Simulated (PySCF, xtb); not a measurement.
C4H2ClF, SMILES C(/C#C)=C(/F)Cl.

Harmonic wavenumbers (cm⁻¹) from xtb with GFN2-xTB at its own minimum, in rising order: 116, 126, 288, 347, 380, 444, 484, 643, 646, 794, 800, 998, 1051, 1234, 1658, 2252, 3093, 3399.

**Question.** What does PySCF with PBE-D3(BJ)/def2-SVP give at its own minimum? (Estimate from the structure and the level; the computed values follow.)

**Answer.** 128, 131, 322, 385, 433, 478, 555, 593, 665, 777, 834, 1019, 1083, 1299, 1653, 2150, 3123, 3408. Paired by order, the mean absolute difference is 35 cm⁻¹ and the zero-point energies are 26.8 and 27.2 kcal/mol.
